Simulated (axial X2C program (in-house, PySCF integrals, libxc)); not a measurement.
# Worked dissociation energy of AtS: PBE0, scalar-relativistic

All values were computed with an axial X2C code built on PySCF integrals. Spin-free means the one-electron spin-free X2C Hamiltonian. Basis: At dyall-cv3z [12s14p10d5f1g], S dyall-av3z [9s8p3d2f] (cores contracted in-house); Gaussian nuclei, density fitting, unrestricted open shells. Masses: At 209.987 u, S 31.972 u.

Molecular state: M_S = 1/2, Λ = 1 (beyond evenly filled blocks: π+α, π+β, π-α).

| Item | Value |
| --- | --- |
| E(At) (2M_S = 1, M_L = 0) | -22873.661708 hartree |
| E(S) (2M_S = 2, M_L = 0) | -399.078167 hartree |
| E(AtS) at Re | -23272.823186 hartree |
| ωe | 385.2 cm⁻¹ |
| ωexe | 1.18 cm⁻¹ |

(1) Work out De and D0.

The state is a single determinant with fixed occupations, the lowest that a limited PBE0 search found. De is counted from the lowest determinant-based energies of the atoms at the same level, without counterpoise correction. The functionals have no current-density term, which raises determinants with orbital currents, atoms included. Spin–orbit coupling changes these values markedly for this molecule (Re by over 0.02 Å or De by over 0.25 eV), so the spin-free numbers are a model. Spin-free De lacks the spin–orbit lowering of the heavy p-block atom, a tenth of an eV or more for 4p and 5p, up to an eV for 6p and one to two eV for 7p atoms, less what an open-shell molecule gains itself.

Each atomic determinant is the lowest at this level and need not be a pure term. Totals compare only within one Hamiltonian and basis.

## Answers

(1) De = -22873.661708 + (-399.078167) − (-23272.823186) = 0.08331 hartree = 2.267 eV. The zero-point energy is ωe/2 − ωexe/4 = 192 cm⁻¹ = 0.024 eV, so D0 = 2.243 eV.

The calculation behind this (2 atoms in its input) took 7 s of wall time on one thread of Arm Neoverse V1. The host was shared with other jobs, which can slow a run.
